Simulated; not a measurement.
The numbers below are computed, except where a source is named.
Question: The table gives one normalised radial function P(r) = r R(r) (large component) of Fl in [Rn] 5f14 6d9 7s2 7p2 7d1 (r in bohr). Level of theory: Dirac Kohn-Sham, PBE, spin-unpolarised, spherical densities, finite nucleus; open shells fill j = l - 1/2 first; Fermi nuclear charge, rms radius 6.1 fm (estimated from 0.836 A^(1/3) + 0.57 fm) (a radial shooting solver on a logarithmic mesh with Libxc functionals).

r           P
0.00218    0.0801
0.003727   0.0779
0.00637    0.0491
0.01089   -0.0176
0.01846   -0.0972
0.03155   -0.0892
0.05392    0.0856
0.09216    0.1144
0.1563    -0.1965
0.2671     0.1024
0.4565     0.1080
0.7802    -0.4122
1.323      0.4941
2.261      0.7394
3.864      0.2031
6.605      0.0110
11.2       0.0001
19.14      0.0000
32.71      0.0000

Which n and l does it have? It may be an empty orbital.

Answer: n = 7, l = 0: the number of nodes gives n - l - 1 = 6, the rise at small r points to l (this Dirac orbital starts outside the nucleus as r^gamma with gamma = sqrt((l + 1)^2 - (Z/c)^2) = 0.55; the j = 1/2 orbital of l + 1 starts with the same power, but with a smaller coefficient, and then steepens), and the extent must fit the shell. The curve is that of 7s1/2. 7s1/2: eigenvalue -19.528 eV, 6 radial nodes at r = 0.00968, 0.0431, 0.113, 0.243, 0.491, 1.04 bohr, <r> = 2.12 bohr, 90 % of the charge inside 3.05 bohr.

Time and hardware: the run behind this needed 0.26 s of wall time on one thread (processor not recorded).
